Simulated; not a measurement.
C II, 5 electrons, occupied as [He] 2s2 2p1. Method: non-relativistic Kohn-Sham, BLYP, spin-polarised, spherical densities, point nucleus; open shells are filled with parallel spins first; computed with a radial shooting solver on a logarithmic mesh with Libxc functionals.

Normalised radial functions P(r) = r R(r), r in bohr:

r         1s up  1s down  2p down
0.01733  0.4327   0.4332   0.0021
0.02134  0.5201   0.5206   0.0031
0.02607  0.6175   0.6181   0.0046
0.03209  0.7332   0.7340   0.0069
0.03951  0.8635   0.8644   0.0102
0.04865  1.0066   1.0077   0.0150
0.0599   1.1590   1.1602   0.0221
0.07375  1.3143   1.3157   0.0322
0.0908   1.4631   1.4646   0.0465
0.1118   1.5925   1.5940   0.0664
0.1376   1.6864   1.6879   0.0939
0.1695   1.7275   1.7289   0.1307
0.2086   1.6998   1.7009   0.1790
0.2548   1.5986   1.5993   0.2378
0.3138   1.4159   1.4159   0.3122
0.3863   1.1682   1.1674   0.3991
0.4756   0.8845   0.8833   0.4947
0.5856   0.6035   0.6021   0.5916
0.721    0.3634   0.3615   0.6788
0.8877   0.1881   0.1865   0.7442
1.093    0.0809   0.0799   0.7713
1.346    0.0277   0.0273   0.7477
1.657    0.0072   0.0071   0.6715
2.024    0.0014   0.0014   0.5578
2.491    0.0002   0.0002   0.4168
3.068    0.0000   0.0000   0.2766
3.777    0.0000   0.0000   0.1580
4.65     0.0000   0.0000   0.0747
5.725    0.0000   0.0000   0.0281

1s up: eigenvalue -288.93 eV, 0 radial nodes, <r> = 0.271 bohr, 90 % of the charge inside 0.487 bohr. 1s down: eigenvalue -288.43 eV, 0 radial nodes, <r> = 0.271 bohr, 90 % of the charge inside 0.486 bohr. 2p down (empty): eigenvalue -16.028 eV, 0 radial nodes, <r> = 1.53 bohr, 90 % of the charge inside 2.59 bohr.

Run time: the calculation behind this took 0.1 s (wall time) on one thread (processor not recorded).
